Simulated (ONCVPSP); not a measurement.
## Building the ONCV potential for Fm (Z = 100) (PBEsol, scalar-relativistic).

ONCVPSP 4.0.1 input, shortened (lines: element, Z, core and valence counts, functional; n l f; lmax; l rc ep ncon nbas qcut; lloc lpopt rc5 dvloc0; l nproj debl; icmod fcfact rcfact), PBEsol, scalar-relativistic:

```
  Fm 100.00   13    4  -116133      upf
    1    0    2.00
    2    0    2.00
    2    1    6.00
    3    0    2.00
    3    1    6.00
    3    2   10.00
    4    0    2.00
    4    1    6.00
    4    2   10.00
    4    3   14.00
    5    0    2.00
    5    1    6.00
    5    2   10.00
    5    3   12.00
    6    0    2.00
    6    1    6.00
    7    0    1.00
    3
    0    1.85    0.00    4    8    7.70
    1    2.45    0.00    4    8    6.40
    2    1.95    0.06    4    8    4.80
    3    0.90    0.00    4    7   11.20
    4    5    0.80    2.00
    0    2    3.30
    1    2    2.40
    2    2    3.40
    3    2    1.70
    0    0.00    0.00
```

(1) Is a potential produced?

Answers

(1) No. ONCVPSP 4.0.1 stopped with "ERROR pspot: first pseudo wave function has node, program will stop": the optimised pseudo-wave of the first projector has a node, so the radial equation cannot be inverted for a potential. It happened in the s channel.

The ONCVPSP run behind this lasted 0.32 s of wall time on one thread (processor not recorded).
